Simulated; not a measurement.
Isolated molecules relaxed with PBE0-D4/def2-TZVP; ΔE leaves out vibrations. CCSD(T)/CBS is the MP2 limit (def2-TZVPP, def2-QZVPP) plus CCSD(T) − MP2 in def2-TZVPP, frozen cores. DFT in def2-TZVPP. For Ga outer-core shells are correlated without core-valence functions, which leaves a few kJ/mol of doubt a bond. Scalar relativity is left out up to krypton. One conformer a species, not always the lowest.

Consider the formal exchange of groups at a B–C bond: `BCBCl` + `[BH2][GaH][F]` → `[BH2][Ga]([BH2])[F]` + `CBCl`.

```tsv
species	r2SCAN-D4 energy (Eh)
`BCBCl`	-550.98133
`[BH2][GaH][F]`	-2051.32246
`[BH2][Ga]([BH2])[F]`	-2076.72810
`CBCl`	-525.56288
```

Question: Work out ΔE.

Answer: ΔE = (-2076.72810) + (-525.56288) − (-550.98133) − (-2051.32246) = 0.01281 Eh = +8.0 kcal/mol. CCSD(T)/CBS gives +6.8 kcal/mol.

Question: What do rigid-rotor, harmonic-oscillator terms from PBE0-D4/def2-TZVP frequencies (298.15 K, 1 bar) make of the CCSD(T)/CBS value? (Best estimate.)

Answer: The calculation gave: ΔZPE = +0.9 kcal/mol, ΔH = +8.2 kcal/mol, ΔS = 9 J/(mol·K), ΔG = +7.6 kcal/mol.

Largest T1 diagnostic among the species: 0.014.

At CCSD(T), def2-SVP lies +1.6 kcal/mol from the extrapolated value and def2-TZVPP +0.4 kcal/mol. From BLYP to BHLYP (50 % exact exchange), in def2-TZVPP and without D4, ΔE moves by +1.0 kcal/mol.

Wall-clock times of runs on species here (6 to 9 atoms): CCSD(T)/def2-SVP single point (4 runs), 1.1 to 11 s each; PBE0-D4/def2-TZVP vibrational analysis (4 runs), 44 s to 2.8 min each. They ran on 2 threads of various Arm Neoverse and Intel Xeon processors (where recorded). Some hosts were shared with other jobs. The program was a development build.
